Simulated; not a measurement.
The gradient vanishes at this geometry of C2H6Ge2.

```xyz
10

Ge     1.9295     0.0096    -0.1051
C     -1.7285    -0.3955     0.7604
C     -1.7998    -0.4211    -0.5527
Ge    -0.3723     0.7615     0.0053
H      1.9345    -1.5277    -0.0703
H      2.7414     0.5475     1.0879
H      2.6036     0.4907    -1.4034
H     -2.2443    -0.8408     1.6014
H     -2.4030    -0.8980    -1.3146
H     -0.6611     2.2739    -0.0090
```
Charge 0, spin multiplicity 1.

### Question
A frequency calculation with B3LYP (VWN5)-D3(BJ)/def2-TZVP, restricted as run follows. What does it show?

### Answer
Minimum. Modes (cm⁻¹): 60, 114, 140, 260, 466, 467, 513, 592, 606, 607, 718, 803, 876, 885, 917, 930, 1069, 1576, 2100, 2121, 2127, 2140, 3162, 3192. The finite-difference Hessian keeps the D3 coordination weights fixed. Another start of this set ends 24.8 kcal/mol lower at this level (bonds 1 C–C, 2 C–Ge, 3 C–H, 1 Ge–Ge, 3 Ge–H; C1).
